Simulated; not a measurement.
`[OH][Zr]([F])([Cl])[Cl]` + `C#CCC` → `C#[C][Zr]([F])([Cl])[Cl]` + ethanol  (formal exchange of groups at a Zr–O bond)

Program: an electronic-structure code. Geometries: PBE0-D4/def2-TZVP. ΔE: electronic, gas phase. CCSD(T)/CBS is the MP2 limit (def2-TZVPP, def2-QZVPP) plus CCSD(T) − MP2 in def2-TZVPP, frozen cores. DFT in def2-TZVPP. Elements past krypton have def2 core potentials. For Zr outer-core shells are correlated without core-valence functions, which leaves a few kJ/mol of doubt a bond. Each species was taken in one conformer, which may not be the lowest.

`[OH][Zr]([F])([Cl])[Cl]`:

```xyz
6

O    -0.465    1.233    0.634
Zr    0.094   -0.402   -0.117
F    -0.529   -1.818    0.971
Cl    2.436   -0.465   -0.206
Cl   -0.803   -0.625   -2.271
H    -0.734    2.076    0.990
```

`C#CCC`:

```xyz
10

C    -0.842   -1.703   -1.277
C    -0.133   -0.902   -0.731
C     0.703    0.077   -0.057
C    -0.092    1.006    0.857
H    -1.464   -2.415   -1.765
H     1.469   -0.450    0.521
H     1.239    0.664   -0.811
H     0.573    1.723    1.342
H    -0.841    1.560    0.289
H    -0.610    0.438    1.631
```

`C#[C][Zr]([F])([Cl])[Cl]`:

```xyz
7

C     0.855    1.447    1.489
C     0.369    0.677    0.684
Zr   -0.504   -0.687   -0.743
F    -2.299   -0.197   -1.011
Cl   -0.382   -2.842    0.126
Cl    0.679   -0.523   -2.740
H     1.281    2.124    2.196
```

`CCO`:

```xyz
9

C     0.337    0.781    0.331
C    -0.033   -0.395   -0.545
O    -0.426   -1.531    0.197
H     0.683    1.623   -0.274
H     1.130    0.507    1.029
H    -0.525    1.125    0.912
H     0.831   -0.716   -1.132
H    -0.817   -0.105   -1.259
H    -1.181   -1.289    0.739
```

Q: Is it downhill or uphill in electronic energy at CCSD(T)/CBS, and by how much? (Best estimate.)

A: the program gave: Uphill: ΔE = +178.4 kJ/mol.

Q: What do these levels give: BLYP-D4, r2SCAN-D4, B97M-V, r2SCAN0-D4, CAM-B3LYP-D4, BLYP, r2SCAN, RPA@PBE/def2-TZVPP, HF/def2-TZVPP, MP2/def2-TZVPP, HF/def2-QZVPP, MP2/CBS(def2)? (An estimate is asked.)

A: the program gave: BLYP-D4 173.3, r2SCAN-D4 178.0, B97M-V 174.4, r2SCAN0-D4 181.6, CAM-B3LYP-D4 186.5, BLYP 172.4, r2SCAN 178.0, RPA@PBE/def2-TZVPP 157.8, HF/def2-TZVPP 177.7, MP2/def2-TZVPP 180.4, HF/def2-QZVPP 178.6, MP2/CBS(def2) 187.1 kJ/mol.

Largest T1 diagnostic among the species: 0.016.

From PBE to PBE0 (25 % exact exchange), in def2-TZVPP and without D4, ΔE moves by +4.4 kJ/mol. Leaving LDA and LC-ωPBE aside and taking each functional with its dispersion term where it has one, the values, not all of them listed here, spread over 14.3 kJ/mol, from revPBE-D4 to CAM-B3LYP-D4. LDA lies +13.5 kJ/mol from PBE without D4.

Wall-clock times of runs on species here (6 to 10 atoms): BLYP-D4/def2-TZVPP single point (4 runs), 0.75 to 3 s each; PBE-D4/def2-TZVPP single point (4 runs), 0.85 to 3.3 s each; CAM-B3LYP-D4/def2-TZVPP single point (4 runs), 1.2 to 5.5 s each; r2SCAN-D4/def2-TZVPP single point (4 runs), 1.5 to 7 s each; PBE0-D4/def2-TZVP relaxation (4 runs), 6.5 to 38 s each; PBE0-D4/def2-TZVP vibrational analysis (4 runs), 29 s to 2.3 min each. They ran on 2 to 4 threads of AMD EPYC 9R45 or Arm Neoverse V1 (where recorded). Some hosts were shared with other jobs. The program was a development build.
